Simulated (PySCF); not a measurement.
# C₆ coefficients of unlike pairs at PBEsol

Calculated with PySCF 2.14 from the dipole response of each species, C₆(A,B) = (3/π) ∫ α_A(iu) α_B(iu) du, in atomic units, from isotropic polarisabilities. For ions this is the dispersion term alone; charge-induced terms of lower order in 1/R come first.

```json
{"species": "W", "configuration": "[Xe] 4f14 5d4 6s2 (5D)", "basis": "x2c-TZVPPall with one added diffuse shell each of s, p, d, f type (12s8p8d4f1g)", "relativity": "spin-free X2C", "α (bohr³)": "68.74", "C₆ (like pair)": "831.1"}
{"species": "P+", "configuration": "[Ne] 3s2 3p2 (3P)", "basis": "dyall-av2z (13s9p2d)", "relativity": "none", "α (bohr³)": "14.68", "C₆ (like pair)": "77.32"}
{"species": "Rb+", "configuration": "[Kr] (1S)", "basis": "dyall-av2z (22s16p9d)", "relativity": "none", "α (bohr³)": "9.072", "C₆ (like pair)": "54.70"}
{"species": "At", "configuration": "[Xe] 4f14 5d10 6s2 6p5 (2P)", "basis": "aug-cc-pwCVDZ-PP with ECP60MDF (6s5p4d1f)", "relativity": "core potential", "α (bohr³)": "39.68", "C₆ (like pair)": "495.0"}
```

Estimate C₆ for P+ with W.

The integral gives 244.0. The combination rule 2 C_A C_B / (C_A α_B/α_A + C_B α_A/α_B) gives 238.2 and the geometric mean 253.5.

No spin-orbit coupling is included.

The other pairs:

```json
{"pair": "At, Rb+", "C₆": "156.7"}
{"pair": "At, W", "C₆": "624.2"}
{"pair": "At, P+", "C₆": "195.1"}
{"pair": "Rb+, P+", "C₆": "62.15"}
{"pair": "Rb+, W", "C₆": "185.5"}
```
